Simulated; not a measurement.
Md2+, configuration [Rn] 5f12 6f1 (not the ground configuration).

All-electron calculation, Dirac Kohn-Sham, PBE, spin-unpolarised, spherical densities, point nucleus; open shells fill j = l - 1/2 first. Program: a radial shooting solver on a logarithmic mesh with Libxc functionals.

Energy parts (eV):
| part | energy |
|---|---|
| total | -975709.47 |
| kinetic | 1275814.11 |
| electron-nucleus | -2592302.26 |
| Hartree | 356341.78 |
| exchange-correlation | -15563.10 |

Orbitals (lengths in bohr, moments of r in powers of bohr; r(max) is where P^2 peaks):
orbital  occ.  eigenvalue (eV)       <r^4>   <1/r>    r(max)      <r>
1s1/2       2        -146267.6   1.161e-07   148.2  0.006739  0.01177
2s1/2       2        -28355.11  0.00001496   38.27   0.04172  0.04853
2p1/2       2        -27401.39   8.313e-06   38.06   0.02889  0.03875
2p3/2       4        -21231.26  0.00001881   25.41   0.03909  0.05031
3s1/2       2        -7378.964   0.0005327   13.71    0.1186   0.1271
3p1/2       2        -6949.556   0.0004446   13.57    0.1092   0.1188
3p3/2       4        -5493.063   0.0008033   10.21    0.1292   0.1395
3d3/2       4        -4847.369   0.0004958   10.11   0.09856   0.1196
3d5/2       6        -4570.437   0.0005825   9.508    0.1037   0.1255
4s1/2       2        -1994.598     0.01034   5.869    0.2629   0.2741
4p1/2       2        -1796.750     0.01030   5.742    0.2582   0.2712
4p3/2       4        -1399.565     0.01736   4.593    0.2959   0.3103
4d3/2       4        -1095.980     0.01726   4.421    0.2824   0.3037
4d5/2       6        -1026.059     0.01977   4.209    0.2927   0.3148
4f5/2       6        -626.0188     0.01816   3.973    0.2438   0.2971
4f7/2       8        -606.4801     0.01936   3.894    0.2482   0.3024
5s1/2       2        -478.6508      0.1668   2.666    0.5337   0.5558
5p1/2       2        -396.9122      0.1923   2.548    0.5445   0.5723
5p3/2       4        -293.1544      0.3288   2.106    0.6191   0.6543
5d3/2       4        -175.6904      0.5001   1.887    0.6536   0.7132
5d5/2       6        -160.4119      0.5843   1.801    0.6768   0.7409
6s1/2       2         -86.0950       3.926   1.113     1.114    1.217
6p1/2       2         -61.4163       6.140  0.9915     1.204    1.346
6p3/2       4         -44.7638       12.40  0.8048     1.416    1.602
5f5/2       6         -31.3436       3.227   1.301    0.7930    1.022
5f7/2       6         -29.0797       3.744   1.262    0.8098    1.054
6f5/2       1          -6.2380        2064  0.2029     5.266    5.787
6f7/2       0          -6.2096        2112  0.2020     5.304    5.827

The highest occupied level is 6f5/2 at -6.238 eV. The density falls to 0.001 e/bohr^3 at r = 3.82 bohr. Summed over all electrons, <r^2> = 85.07 bohr^2, which gives a Langevin (diamagnetic) susceptibility term of -67.4 x 10^-6 cm^3/mol.

Cost: the run behind this took 0.24 s on one thread (processor not recorded).
